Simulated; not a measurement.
Calculated with an electronic-structure code (gas phase, PBE0-D4/def2-TZVP geometries, no zero-point term in ΔE). CBS: MP2 limit from def2 TZ/QZ plus the TZ coupled-cluster correction, frozen cores. This one scheme is used for every species. Functionals use def2-TZVPP. For Ge outer-core shells are correlated without core-valence functions, which leaves a few kJ/mol of doubt a bond. Scalar relativity is left out up to krypton. Each species was taken in one conformer, which may not be the lowest.

`[SiH3][AlH][GeH3]` + `C=N` → `C=[N][AlH][SiH3]` + GeH₄  (cleavage of the Al–Ge bond)

```tsv
level	ΔE (kJ/mol)	difference from CCSD(T)/CBS
PBE-D4	-50.9	1.8
revPBE-D4	-51.5	1.2
r2SCANh-D4	-59.7	-7.0
r2SCAN	-61.1	-8.4
r2SCAN0	-57.6	-4.9
BHLYP	-63.9	-11.2
MP2/def2-SVP	-68.5	-15.8
HF/def2-TZVPP	-63.7	-11.0
SCS-MP2/def2-TZVPP	-62.7	-10.0
MP2/def2-QZVPP	-61.7	-9.0
CCSD(T)/CBS	-52.7	0
```

Largest T1 diagnostic among the species: 0.015.

At CCSD(T), def2-SVP lies −9.7 kJ/mol from the extrapolated value and def2-TZVPP −1.6 kJ/mol. Leaving LDA and LC-ωPBE aside and taking each functional with its dispersion term where it has one, the values, not all of them listed here, spread over 19.7 kJ/mol, from B97M-V to HSE06-D4. LDA lies −9.3 kJ/mol from PBE without D4. From r2SCAN to r2SCAN0 (25 % exact exchange), in def2-TZVPP and without D4, ΔE moves by +3.6 kJ/mol.

CCSD(T)/CBS has its own doubt, a few kJ/mol and more with outer-core shells, so smaller differences from it don't rank the levels.

Wall-clock times of runs on species here (5 to 10 atoms): revPBE-D4/def2-TZVPP single point (4 runs), 0.65 to 9.5 s each; r2SCANh-D4/def2-TZVPP single point (4 runs), 1.2 to 18 s each; CCSD(T)/def2-TZVPP single point (4 runs), 2.5 s to 3.6 min each; PBE0-D4/def2-TZVP vibrational analysis (4 runs), 11 s to 7.1 min each. They ran on 2 threads of Intel Xeon 6975P-C or Intel Xeon at 2.5 GHz (where recorded). Some hosts were shared, and the program was a development build.
